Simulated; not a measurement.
Species: Es2+. Configuration: [Rn] 5f11. All-electron calculation, scalar-relativistic Kohn-Sham, BLYP, spin-unpolarised, spherical densities, finite nucleus; Fermi nuclear charge, rms radius 5.85 fm (estimated from 0.836 A^(1/3) + 0.57 fm). Program: a radial shooting solver on a logarithmic mesh with Libxc functionals.

Normalised radial functions P(r) = r R(r), r in bohr:

r,4f,5d,6s
0.001413,0.0000,0.0001,0.1039
0.0019,0.0000,0.0002,0.1193
0.002554,0.0000,0.0005,0.1335
0.003406,0.0000,0.0010,0.1436
0.00458,0.0000,0.0022,0.1460
0.006158,0.0001,0.0046,0.1351
0.008213,0.0003,0.0096,0.1054
0.01104,0.0008,0.0200,0.0501
0.01485,0.0024,0.0407,-0.0306
0.0198,0.0065,0.0784,-0.1221
0.02662,0.0175,0.1458,-0.1986
0.03579,0.0453,0.2519,-0.2069
0.04774,0.1076,0.3871,-0.1049
0.06418,0.2430,0.5162,0.1014
0.08629,0.4975,0.5330,0.2830
0.1151,0.8874,0.3169,0.2400
0.1547,1.3839,-0.1687,-0.0911
0.208,1.7948,-0.6671,-0.4022
0.2775,1.8709,-0.7069,-0.2396
0.373,1.5102,-0.0519,0.3407
0.5015,0.8943,0.8880,0.5805
0.6689,0.3742,1.3463,0.0263
0.8994,0.0967,1.0947,-0.7963
1.209,0.0141,0.5522,-1.0681
1.613,0.0011,0.1818,-0.7607
2.168,0.0000,0.0347,-0.3276
2.915,0.0000,0.0035,-0.0839
3.888,0.0000,0.0002,-0.0122
5.227,0.0000,0.0000,-0.0007

4f: eigenvalue -555.00 eV, 0 radial nodes, <r> = 0.310 bohr, 90 % of the charge inside 0.476 bohr. 5d: eigenvalue -145.81 eV, 2 radial nodes at r = 0.141, 0.379 bohr, <r> = 0.758 bohr, 90 % of the charge inside 1.10 bohr. 6s: eigenvalue -72.386 eV, 5 radial nodes at r = 0.0134, 0.0561, 0.145, 0.316, 0.675 bohr, <r> = 1.28 bohr, 90 % of the charge inside 1.82 bohr.

Cost: the run behind this took 0.24 s (wall time) on one thread (processor not recorded).
